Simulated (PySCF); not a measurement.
Substituent chemical shifts

Parent skeleton `[CH3:1][NH:2][CH:3]([CH3:4])[SiH2:5][CH3:6]`; one hydrogen on atom 3 is replaced by X. Hydrogens on one atom are averaged.

[PySCF: GFN2-xTB structure; GIAO PBE0/pcSseg-1 shieldings; one computed conformer; non-relativistic Hamiltonian; equivalent nuclei averaged; isolated molecule]

Shifts are taken against calculated references (same method and geometry level): 13C (σref 186.93), 29Si (σref 349.16), 1H (σref 31.72) vs TMS; NH3 for 15N (σref 267.73).

Known members:
| X | C1 | N2 | C3 | C4 | Si5 | C6 | H(C1) | H(C4) | H(Si5) |
| --- | --- | --- | --- | --- | --- | --- | --- | --- | --- |
| vinyl | 32.2 | 61.9 | 52.7 | 21.3 | -24.1 | -9.7 | 2.54 | 1.40 | 3.95 |
| allyl | 28.6 | 61.7 | 46.3 | 22.6 | -32.4 | -11.0 | 2.51 | 1.31 | 3.86 |
| CF3 | 32.5 | 49.7 | 53.0 | 16.9 | -28.5 | -8.4 | 2.67 | 1.44 | 4.01 |
| CH=NMe | 33.1 | 66.4 | 54.4 | 23.3 | -37.5 | -9.0 | 2.65 | 1.61 | 4.07 |
| propynyl | 31.2 | 63.6 | 40.4 | 22.5 | -26.9 | -9.5 | 2.58 | 1.32 | 4.06 |

Four more derivatives gave (δ, ppm):
| compound | C1 | N2 | C3 | C4 | Si5 | C6 | H(C1) | H(C4) | H(Si5) |
| --- | --- | --- | --- | --- | --- | --- | --- | --- | --- |
| 1 | 27.1 | 51.8 | 48.2 | 25.4 | -31.2 | -9.6 | 2.42 | 1.16 | 3.95 |
| 2 | 28.9 | 58.5 | 43.6 | 24.0 | -28.2 | -9.9 | 2.53 | 1.20 | 3.92 |
| 3 | 27.9 | 66.2 | 44.8 | 22.2 | -35.5 | -9.5 | 2.52 | 1.17 | 4.06 |
| 4 | 28.5 | 47.8 | 52.8 | 21.1 | -35.4 | -7.6 | 2.45 | 1.13 | 4.02 |

**Question.** Their substituents are C2H5, CH2NH2, CH2SiH3, CH3. Which is which?

**Answer.** 1: X = C2H5 (CC[C@@](C)(NC)[SiH2]C); 2: X = CH3 (CNC(C)(C)[SiH2]C); 3: X = CH2SiH3 (CN[C@@](C)(C[SiH3])[SiH2]C); 4: X = CH2NH2 (CN[C@@](C)(CN)[SiH2]C).

Experimental scales use liquid or dissolved standards, which lie at an offset from isolated NH3 (liquid NH3: subtract about 20 ppm).

Run times: 9 timed runs behind this (PBE0/pcSseg-1 NMR shielding; inputs of 22 to 26 atoms) needed 55 s to 2 min of wall time each (median 81 s), on one thread of Arm Neoverse N1 or Arm Neoverse V1. The hosts were shared, so the times are rough.
